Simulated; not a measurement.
Harmonic frequencies (cm⁻¹) at PBE0-D4/def2-TZVP from the program: 43, 49, 86, 102, 232, 267, 347, 368, 522, 686, 686, 1060, 1243, 1252, 1464, 2703, 3061, 3127.

Each molecule was computed in one conformer, which needn't be the lowest.

Task: Which molecule is it?
A. `[Cl][GeH]1[NH]C[O]1`
B. `F[CH2][InH2]`
C. `F[CH2][In]([SH])[Cl]`
D. `[NH2][Al]1[NH][B]1Cl`

Result: C.

Wall-clock times of runs on species here: PBE0-D4/def2-TZVP vibrational analysis (4 runs), 1.8 to 3.7 min each. They ran on 2 to 4 threads of various Arm Neoverse and Intel Xeon processors. Shared hosts; development build.
